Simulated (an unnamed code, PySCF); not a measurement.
Process, species as SMILES: CC[Si](Br)(Br)Br + 5 [H][H] (H2) → 3 Br (HBr) + 2 C (CH4) + [SiH4] (SiH4)
Geometries: B3LYP-D3(BJ)/def2-TZVP minima from the unnamed code, one conformer each, not searched for the lowest.
Geometry of the first species:
```xyz
11

C     -3.0830     0.1164     0.2481
C     -1.9666    -0.9201     0.0935
Si    -0.2525    -0.2034     0.0064
Br    -0.0748     1.1731    -1.7333
Br     0.2056     0.9389     1.8608
Br     1.2409    -1.8357    -0.2165
H     -3.0966     0.8120    -0.5915
H     -2.9598     0.6977     1.1624
H     -4.0560    -0.3750     0.2920
H     -1.9648    -1.6253     0.9295
H     -2.1010    -1.5115    -0.8167
```

Property: energy of full hydrogenation (0 K, with B3LYP-D3(BJ) harmonic zero-point energies from PySCF), in eV. Cores are frozen in the correlated levels unless marked. Spin-orbit coupling is left out. The frozen core is the preceding noble-gas configuration, with the filled d and f shells of earlier blocks. Non-relativistic. Basis-set limits of correlation are two-point, X^-3; Hartree-Fock from the larger set.

CCSD(T)/CBS(def2-TZVPPD,def2-QZVPPD) (unnamed code) gives 1.88 eV.

Problem. Another calculation gave 1.58 eV. Which level was it?
A) wB97X/def2-TZVPD (unnamed code)
B) PBE0/def2-TZVPD (unnamed code)
C) B2GP-PLYP/def2-TZVPD (unnamed code)
D) r2SCANh/def2-TZVPD (unnamed code)

Solution. B, PBE0/def2-TZVPD (unnamed code). The others give 1.88 (r2SCANh), 1.71 (B2GP-PLYP), 1.43 (wB97X) eV.
